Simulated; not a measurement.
Values are calculated unless marked as measured or tabulated.
Polarisability of the astatine ion At5+, [Hg], at imaginary frequency. Code: a radial shooting solver on a logarithmic mesh with Libxc functionals. Model: scalar-relativistic Kohn-Sham, LDA (Slater exchange, Perdew-Wang correlation), spin-polarised, spherical densities, finite nucleus; Fermi nuclear charge, rms radius 5.5391 fm. Response by self-consistent Sternheimer equations with the Hartree and adiabatic LDA kernel, the relativistic mass of each level held fixed and spin-orbit coupling left out.

w (hartree),alpha1(iw) (bohr^3),alpha2(iw) (bohr^5)
0.00266,5.630,10.80
0.0143,5.629,10.80
0.0360,5.621,10.79
0.0697,5.594,10.77
0.118,5.529,10.73
0.186,5.389,10.62
0.280,5.122,10.41
0.413,4.673,9.995
0.605,4.021,9.235
0.892,3.229,7.965
1.35,2.409,6.148
2.12,1.628,4.069
3.59,0.9139,2.206
6.94,0.3716,0.8655
17.5,0.09321,0.1778

Static values: alpha1 = 5.630 bohr^3 (0.8343 angstrom^3; uncoupled 10.35), alpha2 = 10.80 bohr^5, alpha3 = 50.78 bohr^7. C6 = 28.10, C8 = 315.2, triple-dipole C9 = 105.6 atomic units. One-pole (London) frequency 4 C6 / (3 alpha1^2) = 1.182 hartree, against 2.552 for minus the highest occupied eigenvalue.

The calculation behind this took 3.1 s of wall time on one thread (processor not recorded).
